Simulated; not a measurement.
`C[CH2][GeH2][CH3]` + `O=CO` → `[CH3][GeH2][O]C=O` + ethane  (ligand exchange at a Ge–C bond)

Isolated molecules relaxed with PBE0-D4/def2-TZVP; ΔE leaves out vibrations. CBS: MP2 limit from def2 TZ/QZ plus the TZ coupled-cluster correction, frozen cores. This one scheme is used for every species. Functionals use def2-TZVPP. For Ge outer-core shells are correlated without core-valence functions, which leaves a few kJ/mol of doubt a bond. Scalar relativity is left out up to krypton. Each species was taken in one conformer, which may not be the lowest.

CCSD(T)/CBS gives -62.3 kJ/mol.

(1) Another level gave -62.9 kJ/mol. Which?
A. PBE-QIDH/def2-TZVPP
B. LDA (SPW92)/def2-TZVPP
C. B2PLYP/def2-TZVPP
D. HF/def2-TZVPP

Largest T1 diagnostic among the species: 0.016.

Results:

(1) A. PBE-QIDH -62.9, B2PLYP -69.4, LDA (SPW92) -56.4, HF/def2-TZVPP -79.5 kJ/mol.

From BLYP to BHLYP (50 % exact exchange), in def2-TZVPP and without D4, ΔE moves by −3.4 kJ/mol. Leaving LDA and LC-ωPBE aside and taking each functional with its dispersion term where it has one, the values, not all of them listed here, spread over 13.9 kJ/mol, from B97M-V to PBE-D4. LDA lies +3.4 kJ/mol from PBE without D4.

CCSD(T)/CBS has its own doubt, a few kJ/mol and more with outer-core shells, so smaller differences from it don't rank the levels.

Wall times of runs on species here (5 to 14 atoms): PBE-D4/def2-TZVPP single point (4 runs), 0.75 to 3.1 s each; LC-wPBE/def2-TZVPP single point (2 runs), 1.6 to 3.2 s each; PBE0-D4/def2-TZVP relaxation (4 runs), 2.7 to 60 s each; PBE0-D4/def2-TZVP vibrational analysis (4 runs), 20 s to 3.5 min each. They ran on 2 to 4 threads of AMD EPYC or Arm Neoverse V1 (where recorded). Some hosts were shared, and the program was a development build.
